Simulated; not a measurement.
Values are calculated unless marked as measured or tabulated.
Polarisability of the radon ion Rn+, [Hg] 6p5, at imaginary frequency. Code: a radial shooting solver on a logarithmic mesh with Libxc functionals. Model: scalar-relativistic Kohn-Sham, LDA (Slater exchange, VWN5 correlation), spin-polarised, spherical densities, finite nucleus; open shells are filled with parallel spins first (spin-orbit coupling, left out, can overturn this in heavy ions); Fermi nuclear charge, rms radius 5.6915 fm. Response by self-consistent Sternheimer equations with the Hartree and adiabatic LDA kernel, the relativistic mass of each level held fixed and spin-orbit coupling left out.

w (hartree),alpha1(iw) (bohr^3)
0.00266,22.44
0.0143,22.43
0.0360,22.34
0.0697,22.07
0.118,21.40
0.186,20.06
0.280,17.79
0.413,14.56
0.605,10.83
0.892,7.280
1.35,4.473
2.12,2.517
3.59,1.233
6.94,0.4594
17.5,0.1069

Static values: alpha1 = 22.44 bohr^3 (3.326 angstrom^3; uncoupled 37.26). C6 = 229.5, triple-dipole C9 = 3649 atomic units. One-pole (London) frequency 4 C6 / (3 alpha1^2) = 0.608 hartree, against 0.583 for minus the highest occupied eigenvalue.

Time and hardware: the run behind this took 3 s (wall time) on one thread (processor not recorded).
